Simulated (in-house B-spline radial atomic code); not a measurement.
Ionisation energies with and without relativity, with size and susceptibility from the Dirac run. Dirac energy differences include first-order Breit, QED and recoil terms. NIST's values go from ground level to ground level; the uncertainty of those that are theory runs from under 0.1 % in few-electron ions to several per cent in heavy many-electron ones. Computed with an all-electron radial atomic-structure program (B-spline basis): non-relativistic Hartree-Fock and Dirac-Hartree-Fock, averages of the configuration (point nuclei without relativity, finite nuclei with it).

For ions that NIST doesn't list, the configuration is carried over from the isoelectronic series.

```csv
ion,configuration,configuration after,ionisation non-relativistic (eV),ionisation Dirac Breit and QED (eV),tabulated value (eV),tabulated kind,radius at density 0.001 (bohr),diamagnetic susceptibility (10⁻⁶ cm³/mol)
Li2+,1s1,bare,122.45,122.45,122.4544,tabulated theory,1.51,-0.26392
Ne2+,[He] 2s2 2p4,[He] 2s2 2p3,?,?,?,measured,?,?
Cr2+,[Ar] 3d4,[Ar] 3d3,28.94,28.75,30.959,measured,3.058,-12.988
Ru2+,[Kr] 4d6,[Kr] 4d5,29.34,28.90,28.47,semi-empirical,3.448,-24.399
Dy2+,[Xe] 4f10,[Xe] 4f9,25.11,20.77,22.89,semi-empirical,3.359,-29.881
Pt2+,[Xe] 4f14 5d8,[Xe] 4f14 5d7,31.62,30.45,29,tabulated theory,3.52,-33.265
Rf2+,[Rn] 5f14 7s2,[Rn] 5f14 7s1,18.77,22.14,23.84,tabulated theory,4.34,-49.259
Sg2+,[Rn] 5f14 6d3 7s1,[Rn] 5f14 6d3,?,?,?,semi-empirical,?,?
Fl2+,[Rn] 5f14 6d10 7s2,[Rn] 5f14 6d10 7s1,23.68,33.60,-,-,3.719,-49.193
```

Task: Fill in the row of Ne2+.

Result: ionisation non-relativistic (eV): 65.59; ionisation Dirac Breit and QED (eV): 65.57; tabulated value (eV): 63.4233; radius at density 0.001 (bohr): 2.344; diamagnetic susceptibility (10⁻⁶ cm³/mol): -3.9337.

Task: Fill in the row of Sg2+.

Result: ionisation non-relativistic (eV): 19.17; ionisation Dirac Breit and QED (eV): 24.07; tabulated value (eV): 25.8; radius at density 0.001 (bohr): 4.115; diamagnetic susceptibility (10⁻⁶ cm³/mol): -48.452.

Time and hardware: 34 timed runs behind this needed 0.01 to 3.3 s of wall time each (median 0.16 s), on one thread (processor not recorded).
